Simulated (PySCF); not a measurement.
Ranking problems on computed properties.

All species are isolated and taken at one optimised geometry (atoms past krypton carry core potentials, spin–orbit coupling is left out); the electronic structure was computed with PySCF and density fitting.

The conformers computed, where there is a choice (atom-mapped SMILES and torsion angles):
- `[GeH3:1][C:2]#[C:3][SiH2:4][c:5]1[cH:6][cH:7][cH:8][o:9]1`: C3–Si4–C5–C6 3°
- `[CH3:1][C:2](=[O:3])[O:4][SiH2:5][NH:6][SiH3:7]`: C1–C2–O4–Si5 179°, C2–O4–Si5–N6 -179°, O4–Si5–N6–Si7 83°

(1) Rank by lowest triplet excitation (Tamm–Dancoff), highest first (TDA CAM-B3LYP/def2-SVPD at PBE0-D3(BJ)/def2-SVP geometries).
A. `O(C(=O)C)[SiH2]N[SiH3]`
B. `CC#[N]->[Ga]([Cl])([Cl])[Cl]`
C. `[GeH3][C]#C[SiH2]C1=CC=CO1`
D. `CCN(C)[SiH2]N(C)CC`

(2) By how much do the two ends of that ranking differ?

(3) Rank by lowest singlet excitation, highest first (TDDFT CAM-B3LYP/def2-SVPD at PBE0-D3(BJ)/def2-SVP geometries).
A. `[H][Si]([H])(N(C)CC)N(C)CC`
B. `CC(=O)O[SiH2]N[SiH3]`
C. `CC#[N]->[Ga]([Cl])([Cl])[Cl]`
D. `[GeH3][C]#C[SiH2]c1ccco1`

(4) By how much do the two ends of that ranking differ?

(5) Rank by smallest rotational constant, highest first (PBE0-D3(BJ)/def2-SVP).
A. `C[S](C)->[Cu][C]#N`
B. `N#C[S][W-](<-[C-]#[O+])(<-[C-]#[O+])(<-[C-]#[O+])(<-[C-]#[O+])<-[C-]#[O+]`
C. `N#C[C-](F)C#N`
D. `CC(=O)O[SiH2]N[SiH3]`
E. `c1oc([SiH2]C#[C][GeH3])cc1`

(6) Rank by HOMO energy, highest first (CAM-B3LYP/def2-SVPD at PBE0-D3(BJ)/def2-SVP geometries).
A. `[H][Si]([H])(N(C)CC)N(C)CC`
B. `CC#[N]->[Ga]([Cl])([Cl])[Cl]`
C. `[GeH3][C]#C[SiH2]c1ccco1`
D. `CC(=O)O[SiH2]N[SiH3]`

(7) Give the two extremes of that set in hartree.

(8) Rank by HOMO–LUMO gap, highest first (CAM-B3LYP/def2-SVPD at PBE0-D3(BJ)/def2-SVP geometries).
A. `[GeH3][C]#C[SiH2]c1ccco1`
B. `CC(=O)O[SiH2]N[SiH3]`
C. `CC#[N]->[Ga]([Cl])([Cl])[Cl]`
D. `[H][Si]([H])(N(C)CC)N(C)CC`

(9) By how much do the two ends of that ranking differ?

(10) Rank by static isotropic polarisability, highest first (CAM-B3LYP/def2-SVPD at PBE0-D3(BJ)/def2-SVP geometries).
A. `CC(=O)O[SiH2]N[SiH3]`
B. `C(C)N([SiH2]N(CC)C)C`
C. `CC#[N]->[Ga]([Cl])([Cl])[Cl]`
D. `[GeH3][C]#C[SiH2]C1=CC=CO1`

Answers

(1) B (6.34 eV), D (5.96 eV), A (5.33 eV), C (3.83 eV).

(2) By 2.51 eV, between `CC#[N]->[Ga]([Cl])([Cl])[Cl]` and `[GeH3][C]#C[SiH2]c1ccco1`.

(3) C (6.77 eV), A (6.06 eV), B (5.84 eV), D (5.62 eV).

(4) By 1.15 eV, between `CC#[N]->[Ga]([Cl])([Cl])[Cl]` and `[GeH3][C]#C[SiH2]c1ccco1`.

(5) C (1.935 GHz), A (0.893 GHz), D (0.694 GHz), B (0.412 GHz), E (0.266 GHz).

(6) A (-7.58 eV), C (-8.06 eV), D (-9.22 eV), B (-9.76 eV).

(7) `CC#[N]->[Ga]([Cl])([Cl])[Cl]`: -0.359 Eh; `[H][Si]([H])(N(C)CC)N(C)CC`: -0.279 Eh.

(8) B (9.98 eV), C (9.51 eV), D (8.84 eV), A (8.49 eV).

(9) By 1.49 eV, between `CC(=O)O[SiH2]N[SiH3]` and `[GeH3][C]#C[SiH2]c1ccco1`.

(10) D (129.4 au), B (117.9 au), C (98.0 au), A (90.0 au).

Wall times: PBE0-D3(BJ)/def2-SVP geometry optimisation (5 runs, 6 to 17 atoms), 9.7 s to 10 min each; TDDFT CAM-B3LYP/def2-SVPD (4 runs, 10 to 27 atoms), 70 s to 8.1 min each. They ran on one thread of various Arm Neoverse and Intel Xeon processors. The times give a sense of scale, and aren't a controlled comparison. The hosts were shared with other jobs, which can slow a run.
